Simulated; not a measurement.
Reactions of C$_{3}$H$_{8}$AlB (`B[C](=C)[AlH][CH3]`).

Isolated molecules relaxed with PBE0-D4/def2-TZVP; ΔE leaves out vibrations. CCSD(T)/CBS adds triple-zeta CCSD(T) − MP2 to the extrapolated MP2 energy (def2 sets, frozen cores). This one scheme is used for every species. Functionals use def2-TZVPP. For Ge outer-core shells are correlated without core-valence functions, which leaves a few kJ/mol of doubt a bond. Scalar relativity is left out up to krypton. One conformer a species, not always the lowest. Close contacts that the SMILES don't draw, and that count in the energies: H···Al 2.02 Å in `B[NH][Al]([F])[SH]`.

| reaction | CCSD(T)/CBS(def2) (kJ/mol) |
| --- | --- |
| `B[C](=C)[AlH][CH3]` + H₂ → `B[C](=C)[AlH2]` + CH₄ | -22 |
| `B[C](=C)[AlH][CH3]` + `[NH2][Al]([F])[SH]` → `B[NH][Al]([F])[SH]` + `C=[CH][AlH][CH3]` | ? |
| `B[C](=C)[AlH][CH3]` + `BO` → `B[O][AlH][CH3]` + `BC=C` | -140 |
| `B[C](=C)[AlH][CH3]` + HCl → `[CH3][AlH][Cl]` + `BC=C` | -170 |
| `B[C](=C)[AlH][CH3]` + `NCF` → `BC(=C)NCF` + `[CH3][AlH2]` | 43 |
| `B[C](=C)[AlH][CH3]` + H₂O → `BC(=C)O` + `[CH3][AlH2]` | ? |
| `B[C](=C)[AlH][CH3]` + `[SH][GeH3]` → `[CH3][AlH][S][GeH3]` + `BC=C` | -129 |
| `B[C](=C)[AlH][CH3]` + `[NH2][Ge][SH]` → `C[S][Ge][NH2]` + `B[C](=C)[AlH2]` | 60 |
| `B[C](=C)[AlH][CH3]` + `N[SiH2][SiH3]` → `BN[SiH2][SiH3]` + `C=[CH][AlH][CH3]` | -120 |
| `B[C](=C)[AlH][CH3]` + `N=C=O` → `BN=C=O` + `C=[CH][AlH][CH3]` | ? |

(1) Fill in the missing values. (An estimate is asked.)

Largest T1 diagnostic: 0.018, for `N=C=O`.

Results:

(1) Computed: `B[C](=C)[AlH][CH3]` + `[NH2][Al]([F])[SH]` → `B[NH][Al]([F])[SH]` + `C=[CH][AlH][CH3]`: -102.9 kJ/mol; `B[C](=C)[AlH][CH3]` + H₂O → `BC(=C)O` + `[CH3][AlH2]`: +67.6 kJ/mol; `B[C](=C)[AlH][CH3]` + `N=C=O` → `BN=C=O` + `C=[CH][AlH][CH3]`: -89.4 kJ/mol.

Wall-clock times of runs on species here (2 to 13 atoms): PBE0-D4/def2-TZVPP single point (25 runs), 0.05 to 15 s each; PBE0-D4/def2-TZVP vibrational analysis (22 runs), 0.15 s to 6.5 min each. They ran on 2 to 4 threads of various AMD EPYC, Arm Neoverse and Intel Xeon processors (where recorded). Some hosts were shared with other jobs. The program was a development build.
